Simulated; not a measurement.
Reactions of C₄H₈Si (`C=C=C[SiH2]C`).

Program: an electronic-structure code. Geometries: PBE0-D4/def2-TZVP. ΔE: electronic, gas phase. CCSD(T)/CBS is the MP2 limit (def2-TZVPP, def2-QZVPP) plus CCSD(T) − MP2 in def2-TZVPP, frozen cores. This one scheme is used for every species. Functionals use def2-TZVPP. Elements past krypton have def2 core potentials. For As, Br, Ge, Se, Sn outer-core shells are correlated without core-valence functions, which leaves a few kJ/mol of doubt a bond. Scalar relativity is left out up to krypton. Each species was taken in one conformer, which may not be the lowest.

| reaction | HF/CBS(def2) (eV) | PBE0-D4 (eV) | r2SCAN-D4 (eV) | ωB97M-V (eV) |
| --- | --- | --- | --- | --- |
| `C=C=C[SiH2]C` → `C=C1CC1[SiH3]` | 0.83 | 0.65 | 0.78 | 0.75 |
| `C=C=C[SiH2]C` + `[SnH4]` → `C[SiH2][SnH3]` + `C=C=C` | -0.04 | -0.14 | -0.09 | -0.06 |
| `C=C=C[SiH2]C` + `CSCO` → `COCSC` + `C=C=C[SiH3]` | 0.78 | 0.90 | 0.90 | 0.90 |
| `C=C=C[SiH2]C` + `CCOC` → `CO[SiH2]C` + `C=C=CCC` | -1.22 | -1.05 | -1.06 | -1.10 |
| `C=C=C[SiH2]C` + `O=C[SeH]` → `C[SiH2][Se]C=O` + `C=C=C` | -0.46 | -0.51 | -0.49 | -0.48 |
| `C=C=C[SiH2]C` + `FBr` → `C[SiH2]Br` + `C=C=CF` | -2.59 | -2.37 | -2.37 | -2.33 |
| `C=C=C[SiH2]C` + `[OH][GeH3]` → `C[SiH2][O][GeH3]` + `C=C=C` | -1.20 | -0.87 | -0.93 | -0.96 |
| `C=C=C[SiH2]C` → `CC#C[SiH2]C` | -0.41 | -0.19 | -0.18 | -0.25 |
| `C=C=C[SiH2]C` + `[SiH3]N[AsH2]` → `C[AsH]N[SiH3]` + `C=C=C[SiH3]` | 0.23 | 0.25 | 0.26 | 0.25 |
| `C=C=C[SiH2]C` + `BN` → `BNC=C=C` + `C[SiH3]` | 0.68 | 0.70 | 0.72 | 0.75 |

**Question.** Give the CCSD(T)/CBS values in the same order. (Best estimate.)

**Answer.** The calculation gave: 0.76, -0.14, 0.91, -1.15, -0.52, -2.38, -0.97, -0.34, 0.22, 0.74 eV.

Largest T1 diagnostic: 0.015, for `O=C[SeH]`.

Wall-clock times of runs on species here (2 to 13 atoms): PBE0-D4/def2-TZVPP single point (24 runs), 0.4 to 4.3 s each; wB97M-V/def2-TZVPP single point (24 runs), 1.3 to 17 s each; PBE0-D4/def2-TZVP relaxation (24 runs), 2.2 to 41 s each; PBE0-D4/def2-TZVP vibrational analysis (21 runs), 7 s to 5.2 min each. They ran on 2 to 4 threads of various AMD EPYC, Arm Neoverse and Intel Xeon processors (where recorded). Some hosts were shared with other jobs. The program was a development build.
